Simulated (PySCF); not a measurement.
Vertical excitations of a molecule C4H5FO from TDDFT-ωB97X/def2-SVPD run with PySCF, as energy in eV (oscillator strength): 4.38 (0.000), 7.44 (0.234), 7.92 (0.012), 8.10 (0.088), 8.63 (0.026), 8.80 (0.062), 9.04 (0.018), 9.23 (0.003), 9.36 (0.017), 9.43 (0.009). Lowest triplet (TDA): 3.84 eV. Coordinates come from a B3LYP-D3(BJ)/def2-SVP optimisation. Other conformers were not sampled.

Identify the compound among the candidates.
A. C=C[C@H](F)C=O
B. C#C[C@H](F)CO
C. C=C=C(F)OC
D. O=C[C@@H]1C[C@H]1F

D, O=C[C@@H]1C[C@H]1F
